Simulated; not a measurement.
Starting geometry of a relaxation: Se2Br2, start arrangement: linear.

```xyz
4

Se     0.0000     0.0000    -1.2000
Se     0.0000     0.0000     1.2000
Br     0.0000     0.0000    -3.6000
Br     0.0000     0.0000     3.6000
```
Charge 0, spin multiplicity 1.

Calculation: PBE-D3(BJ)/def2-TZVP, restricted.

After 5 energy evaluations the energy has fallen by 8.45 kJ/mol and the network of the start is kept, and the end is a linear chain Br–Se–Se–Br. The end point (D∞h): saddle of order 2, 243i, 49i cm⁻¹. The lowest imaginary mode moves mainly Se1, Se2. The symmetry of the start probably held the run here.
Displaced along the imaginary mode, the structure relaxes by a further 125.3 kJ/mol and now the bonds are those of the previous point: a trans-bent chain Br–Se–Se–Br (now against before: Se–Se 2.24 against 2.52 Å; Br–Se 2.50 against 2.32 Å; sorted bond angles differing by up to 40°). The end point (C2h): first-order saddle, 75i cm⁻¹. The lowest imaginary mode moves mainly Se1, Se2, Br3, Br4.
Displaced along the imaginary mode, the structure relaxes by a further 104.7 kJ/mol and now the bonds are those of the previous point: a twisted (dihedral 88°) chain Br–Se–Se–Br (now against before: Br–Se 2.39 against 2.50 Å; sorted bond angles differing by up to 31°; Br–Se–Se–Br torsions 88° against 180°). The end point (C2): minimum.

Final geometry:
Distances (Å): Se1–Se2 2.240, Se1–Br3 2.395, Se2–Br4 2.395; angles (°): Se2–Se1–Br3 108.7, Se1–Se2–Br4 108.7.

At the first point: This linear structure has bending modes that are not degenerate, as happens for one component of a Π or Δ state; one real determinant describes such a state only in part, and the triplet of the same configuration is expected lower. At the first point: The multiplicity was held at 1; other spin states were not compared, and one may lie lower. Bonds are judged by distance (1.2 times the sum of covalent radii, 1.32 for bridging hydrogen, 1.5 where pieces are held stiffly; atoms across a flat four-ring of two O, N, S or halogen bridges, and doubly bridged s-block atoms, are not joined).
